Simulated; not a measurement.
Fm I, 100 electrons, occupied as [Rn] 5f12 7s2. Method: scalar-relativistic Kohn-Sham, LDA (Slater exchange, Perdew-Wang correlation), spin-polarised, spherical densities, finite nucleus; open shells are filled with parallel spins first (spin-orbit coupling, left out, can overturn this in heavy ions); Fermi nuclear charge, rms radius 5.89 fm (estimated from 0.836 A^(1/3) + 0.57 fm); computed with a radial shooting solver on a logarithmic mesh with Libxc functionals.

Local quantities along the radius. ELF = 1/(1 + alpha^2) is the electron localisation function; alpha = (tau - tau_W)/tau_unif compares the Pauli kinetic energy density with that of the uniform gas (summed over spins); -r V(r) is the screened charge that the Kohn-Sham potential of spin up presents (atomic units); r v_xc is r times the local exchange-correlation potential of spin up (hartree bohr). tau is taken from the large components.

| r (bohr) | ELF | alpha | -r V(r) | r v_xc |
|---|---|---|---|---|
| 0.0005872 | 1.000 | 0.01519 | 99.57 | -0.09303 |
| 0.000689 | 1.000 | 0.01628 | 99.49 | -0.1050 |
| 0.0008086 | 1.000 | 0.01759 | 99.40 | -0.1183 |
| 0.0009489 | 1.000 | 0.01918 | 99.30 | -0.1331 |
| 0.001114 | 1.000 | 0.02111 | 99.17 | -0.1494 |
| 0.001317 | 0.999 | 0.02364 | 99.01 | -0.1683 |
| 0.001546 | 0.999 | 0.02667 | 98.84 | -0.1881 |
| 0.001814 | 0.999 | 0.03053 | 98.63 | -0.2097 |
| 0.002129 | 0.999 | 0.03555 | 98.40 | -0.2329 |
| 0.002498 | 0.998 | 0.04219 | 98.12 | -0.2577 |
| 0.002932 | 0.997 | 0.05117 | 97.80 | -0.2840 |
| 0.00344 | 0.996 | 0.06363 | 97.42 | -0.3113 |
| 0.004037 | 0.993 | 0.08135 | 96.99 | -0.3392 |
| 0.004738 | 0.989 | 0.1073 | 96.49 | -0.3671 |
| 0.00556 | 0.979 | 0.1464 | 95.92 | -0.3944 |
| 0.006577 | 0.957 | 0.2107 | 95.23 | -0.4214 |
| 0.007718 | 0.913 | 0.3083 | 94.48 | -0.4447 |
| 0.009057 | 0.824 | 0.4618 | 93.62 | -0.4656 |
| 0.01063 | 0.676 | 0.6926 | 92.65 | -0.4844 |
| 0.01247 | 0.501 | 0.9970 | 91.54 | -0.5033 |
| 0.01464 | 0.375 | 1.291 | 90.29 | -0.5263 |
| 0.01718 | 0.336 | 1.407 | 88.87 | -0.5587 |
| 0.02016 | 0.387 | 1.258 | 87.29 | -0.6045 |
| 0.02365 | 0.512 | 0.9764 | 85.51 | -0.6632 |
| 0.02776 | 0.649 | 0.7353 | 83.53 | -0.7288 |
| 0.03257 | 0.733 | 0.6036 | 81.32 | -0.7919 |
| 0.03853 | 0.741 | 0.5914 | 78.76 | -0.8452 |
| 0.04522 | 0.659 | 0.7186 | 76.08 | -0.8779 |
| 0.05307 | 0.497 | 1.007 | 73.16 | -0.8975 |
| 0.06227 | 0.364 | 1.321 | 69.98 | -0.9232 |
| 0.07308 | 0.377 | 1.287 | 66.57 | -0.9795 |
| 0.08576 | 0.524 | 0.9526 | 62.92 | -1.069 |
| 0.1006 | 0.668 | 0.7045 | 59.05 | -1.160 |
| 0.1181 | 0.693 | 0.6653 | 55.00 | -1.215 |
| 0.1386 | 0.564 | 0.8801 | 50.81 | -1.220 |
| 0.1626 | 0.361 | 1.331 | 46.51 | -1.209 |
| 0.1924 | 0.352 | 1.357 | 41.91 | -1.258 |
| 0.2258 | 0.552 | 0.9000 | 37.52 | -1.373 |
| 0.2649 | 0.699 | 0.6560 | 33.21 | -1.469 |
| 0.3109 | 0.686 | 0.6772 | 29.11 | -1.477 |
| 0.3649 | 0.505 | 0.9902 | 25.27 | -1.395 |
| 0.4282 | 0.307 | 1.503 | 21.69 | -1.308 |
| 0.5025 | 0.369 | 1.307 | 18.34 | -1.318 |
| 0.5897 | 0.582 | 0.8483 | 15.22 | -1.395 |
| 0.692 | 0.634 | 0.7603 | 12.36 | -1.441 |
| 0.812 | 0.554 | 0.8972 | 9.838 | -1.427 |
| 0.9529 | 0.464 | 1.074 | 7.700 | -1.381 |
| 1.127 | 0.452 | 1.101 | 5.872 | -1.331 |
| 1.323 | 0.494 | 1.013 | 4.497 | -1.279 |
| 1.552 | 0.505 | 0.9899 | 3.434 | -1.206 |
| 1.822 | 0.435 | 1.140 | 2.628 | -1.105 |
| 2.138 | 0.296 | 1.542 | 2.023 | -0.9863 |
| 2.509 | 0.178 | 2.149 | 1.575 | -0.8761 |
| 2.944 | 0.151 | 2.367 | 1.253 | -0.7976 |
| 3.455 | 0.246 | 1.750 | 1.029 | -0.7511 |
| 4.054 | 0.503 | 0.9942 | 0.8662 | -0.7128 |
| 4.758 | 0.768 | 0.5502 | 0.7340 | -0.6597 |
| 5.628 | 0.893 | 0.3453 | 0.6069 | -0.5777 |
| 6.605 | 0.926 | 0.2817 | 0.4877 | -0.4779 |
| 7.751 | 0.918 | 0.2989 | 0.3698 | -0.3671 |
| 9.096 | 0.856 | 0.4100 | 0.2592 | -0.2587 |
| 10.67 | 0.657 | 0.7228 | 0.1649 | -0.1648 |
| 12.53 | 0.269 | 1.649 | 0.09342 | -0.09341 |

On this mesh the ELF has minima near r = 0.017, 0.062, 0.19, 0.43, 1.1, 2.9 bohr, which separate the shells, and maxima near 0.039 (0.74), 0.12 (0.69), 0.26 (0.70), 0.69 (0.63), 1.6 (0.51), 6.6 (0.93).

Self-consistent cycle (total energy in hartree, residual of the potential): 1: -34673.22790, 1e+01; 2: -34677.99771, 7e+00; 3: -34676.82356, 2e+00; 4: -34676.14862, 3e-01; 5: -34676.13846, 2e-01; 6: -34676.14960, 5e-03; 7: -34676.15069, 2e-03; 8: -34676.15070, 1e-03; 9: -34676.15071, 5e-04; 10: -34676.15071, 1e-04; 11: -34676.15071, 2e-05; 12: -34676.15071, 2e-06; 13: -34676.15071, 1e-07; 14: -34676.15071, 6e-08; 15: -34676.15071, 4e-09.

The run behind this took 0.48 s (wall time) on one thread (processor not recorded).
